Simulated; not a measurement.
Gas-phase electronic energies from the program, PBE0-D4/def2-TZVP geometries. CCSD(T)/CBS is the MP2 limit (def2-TZVPP, def2-QZVPP) plus CCSD(T) − MP2 in def2-TZVPP, frozen cores. Functionals use def2-TZVPP. B3LYP here is the variant with VWN-RPA as its local correlation; programs differ in this. Elements past krypton have def2 core potentials. For Te outer-core shells are correlated without core-valence functions, which leaves a few kJ/mol of doubt a bond. One conformer a species, not always the lowest.

`FB1CS1` + `N=C([SiH3])[TeH]` → `[TeH]B1CS1` + `N=C(F)[SiH3]`  (redistribution)

`FB1CS1`:

```xyz
6

F     0.480    0.093   -2.061
B    -0.007    0.187   -0.852
C     0.142   -0.232    0.604
S    -1.284    0.910    0.089
H     0.860    0.247    1.264
H    -0.191   -1.205    0.954
```

`N=C([SiH3])[TeH]`:

Z-matrix (Å, degrees):
```
Si
C 1 1.892
H 1 1.484 2 109.6
H 1 1.488 2 107.2 3 -120.0
H 1 1.484 2 109.6 3 120.1
Te 2 2.131 1 117.0 3 -60.0
N 2 1.264 1 126.8 3 120.0
H 6 1.660 2 92.6 1 0.0
H 7 1.022 2 111.8 1 -0.0
```

`[TeH]B1CS1`:

```xyz
7

Te    0.695   -0.532    2.252
B    -0.287    0.133    0.518
C    -0.325    0.246   -1.009
S    -1.716    0.984   -0.023
H     1.957   -1.204    1.412
H     0.290    0.976   -1.528
H    -0.614   -0.603   -1.621
```

`N=C(F)[SiH3]`:

Z-matrix (Å, degrees):
```
Si
C 1 1.900
H 1 1.482 2 109.1
H 1 1.482 2 109.0 3 -120.3
H 1 1.483 2 106.8 3 119.8
F 2 1.349 1 111.9 3 59.8
N 2 1.248 1 131.0 3 -120.2
H 7 1.016 2 111.0 1 0.0
```

Task: Is it downhill or uphill in electronic energy at CCSD(T)/CBS, and by how much? (Estimate.)

Result: The calculation gave: Uphill: ΔE = +66.4 kJ/mol.

Task: What do these levels give: r2SCAN-D4, B3LYP-D4, ωB97X-V, B2PLYP, HF/def2-TZVPP, HF/CBS(def2)? (Best estimate.)

Result: Computed: r2SCAN-D4 61.4, B3LYP-D4 69.9, ωB97X-V 56.6, B2PLYP 66.0, HF/def2-TZVPP 62.3, HF/CBS(def2) 64.2 kJ/mol.

Largest T1 diagnostic among the species: 0.014.

The D4 term adds +3.9 kJ/mol with B3LYP and +1.9 kJ/mol with PBE0; it sums over pairs of atoms, weighted by their polarisabilities, and B3LYP, whose exchange is more repulsive, gets the larger term.

Wall times of runs on species here (6 to 9 atoms): PBE0-D4/def2-TZVPP single point (4 runs), 2.2 to 3.2 s each on 2 to 4 threads; B3LYP-D4/def2-TZVPP single point (4 runs), 2.7 to 4.8 s each on 2 to 4 threads; wB97X-V/def2-TZVPP single point (4 runs), 6 to 9 s each on 2 to 4 threads; MP2/def2-QZVPP single point (4 runs), 10 to 21 s each on 2 to 4 threads; CCSD(T)/def2-TZVPP single point (4 runs), 27 s to 2.1 min each on 2 to 4 threads; PBE0-D4/def2-TZVP vibrational analysis (3 runs), 62 s to 1.9 min each on 2 threads. They ran on Arm Neoverse V1 or Arm Neoverse V2. The hosts were shared with other jobs. The program was a development build.
